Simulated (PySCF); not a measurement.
**(F3Sn)2CH2: computed shieldings and shifts**

(F3Sn)2CH2, CH2F6Sn2, point group C1.

Cartesian coordinates in Å; atom numbers follow the order of the lines, from 1:
```xyz
11

Sn   -0.711    1.022   -0.934
F    -2.325    1.342    0.044
F    -1.375    1.007   -2.741
F     0.544    2.463   -1.030
C     0.124   -0.945   -0.628
Sn    0.796   -0.784    1.361
F    -0.066   -1.667    2.818
F     0.164    1.084    1.396
F     2.652   -0.766    1.809
H     0.951   -1.129   -1.328
H    -0.655   -1.714   -0.738
```

GIAO calculations in PySCF 2.14 on the PBE0-D3(BJ)/def2-SVP structure: isolated species, scalar relativity only through the core potential, equivalent atoms averaged; basis pcSseg-1 (def2-TZVP on Sn).

Task: Give the isotropic shieldings (ppm) with KT2, PBE0.

Result: 
```tsv
atoms	environment	KT2	PBE0
F2/F3/F4/F7/F8/F9	fluorine bonded to Sn	263.4	306.9
C5	carbon bonded to 2 Sn, 2 H	162.8	171.4
H10/H11	hydrogen on a carbon bonded to 2 Sn	28.79	29.11
HOMO–LUMO gap (eV)	–	4.46	6.94
```

Task: And the chemical shifts, against references computed in the same way?

Result: 
| atoms | nucleus, reference | KT2 | PBE0 |
| --- | --- | --- | --- |
| F2/F3/F4/F7/F8/F9 | $^{19}$F, CFCl3 | -124.8 | -129.6 |
| C5 | $^{13}$C, TMS | 20.5 | 13.1 |
| H10/H11 | $^{1}$H, TMS | 2.39 | 2.16 |

Task: Which part of the shielding of F2/F3/F4/F7/F8/F9 depends on the functional?

Result: Diamagnetic: KT2 475, PBE0 473 ppm; paramagnetic: KT2 -211, PBE0 -167 ppm. The diamagnetic part, set mainly by inner electrons, hardly moves; the paramagnetic part goes with low-lying magnetically allowed excitations and carries the spread.

Sn is described by an effective core potential, so it has no shielding of its own here; spin–orbit effects on the atoms bonded to it, which can be large, are absent, and the values of these neighbours are rough. The averaged F atoms aren't alike in the static structure (σ from 188 to 285 ppm); the average presumes fast exchange among these sites. Unscaled 19F shifts against computed CFCl3 carry errors that often reach 10 to 50 ppm.

Wall-clock times with 11 atoms in the input: PBE0/pcSseg-1 Sn:def2-TZVP NMR shielding, 34 s; KT2/pcSseg-1 Sn:def2-TZVP NMR shielding, 37 s. They ran on one thread of AMD EPYC 9B45. Each time covers all that its run computed. The hosts were shared with other jobs.
